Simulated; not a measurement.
Gas-phase electronic energies from the program, PBE0-D4/def2-TZVP geometries. CCSD(T)/CBS is the MP2 limit (def2-TZVPP, def2-QZVPP) plus CCSD(T) − MP2 in def2-TZVPP, frozen cores. This one scheme is used for every species. Functionals use def2-TZVPP. For As outer-core shells are correlated without core-valence functions, which leaves a few kJ/mol of doubt a bond. Scalar relativity is left out up to krypton. Each species was taken in one conformer, which may not be the lowest.

`CCCNC` + arsine → `CNC[AsH2]` + ethane  (substitution at a C–C bond)

Problem. Is it downhill or uphill in electronic energy at CCSD(T)/CBS, and by how much? (Best estimate.)

Solution. The program gave: Downhill: ΔE = -4.3 kJ/mol.

Problem. What do these levels give: PBE-D4, r2SCAN-D4, PBE0-D4, ωB97X-V, ωB97M-V, r2SCAN, CCSD/def2-TZVPP, CCSD(T)/def2-TZVPP, HF/def2-QZVPP, MP2/def2-QZVPP, SCS-MP2/def2-QZVPP, MP2/CBS(def2)? (An estimate is asked.)

Solution. Computed: PBE-D4 -6.3, r2SCAN-D4 -4.9, PBE0-D4 -3.8, ωB97X-V -1.4, ωB97M-V -2.1, r2SCAN -5.8, CCSD/def2-TZVPP -3.5, CCSD(T)/def2-TZVPP -4.3, HF/def2-QZVPP -2.6, MP2/def2-QZVPP -8.4, SCS-MP2/def2-QZVPP -7.6, MP2/CBS(def2) -8.5 kJ/mol.

Largest T1 diagnostic among the species: 0.011.

Wall times of runs on species here (4 to 16 atoms): PBE-D4/def2-TZVPP single point (4 runs), 0.35 to 3.1 s each on 2 to 4 threads; CCSD(T)/def2-QZVPP single point (2 runs), 2.5 to 4.8 min each on 2 threads. They ran on Intel Xeon Platinum 8559C or Intel Xeon Platinum 8581C (where recorded). Some hosts were shared with other jobs. The program was a development build.
